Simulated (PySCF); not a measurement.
# What builds the third ionisation energy along the noble gases

Calculated with PySCF 2.14 from differences of total energies of unrestricted determinants, without spin-orbit coupling. Each column adds one step, in eV (sums use unrounded values): valence MP2, valence CCSD, valence triples, then the next inner shell at CCSD(T) (Ne 1s, Ar 2s 2p, Xe 4s 4p 4d, Rn 5s 5p 5d). References (NIST) marked * lie between the lowest fine-structure levels; the others compare directly ((s) semi-empirical, (t) theoretical).

```csv
element,UHF,+ MP2,+ CCSD,+ (T),+ inner shell,sum,reference
"Ne [He] 2s2 2p4 → [He] 2s2 2p3 (x2c-TZVPPall with one added diffuse shell each of s, p, d type, spin-free X2C)",61.848,1.157,0.039,0.015,0.012,63.071,63.423 *
"Ar [Ne] 3s2 3p4 → [Ne] 3s2 3p3 (x2c-TZVPPall with one added diffuse shell each of s, p, d type, spin-free X2C)",39.373,0.799,0.111,0.026,0.022,40.331,40.735 ± 0.012 (s) *
"Xe [Kr] 4d10 5s2 5p4 → [Kr] 4d10 5s2 5p3 (x2c-TZVPPall with one added diffuse shell each of s, p, d, f type, spin-free X2C)",29.319,0.577,0.123,0.019,0.116,30.154,31.05 ± 0.04 (s) *
"Rn [Xe] 4f14 5d10 6s2 6p4 → [Xe] 4f14 5d10 6s2 6p3 (x2c-TZVPPall with one added diffuse shell each of s, p, d, f type, spin-free X2C)",27.549,0.615,0.132,0.020,0.110,28.427,29.4 ± 1 (s) *
```

What remains against the references is mostly basis incompleteness and, for starred values, spin-orbit coupling.

These are valence bases, so the inner-shell step is incomplete.
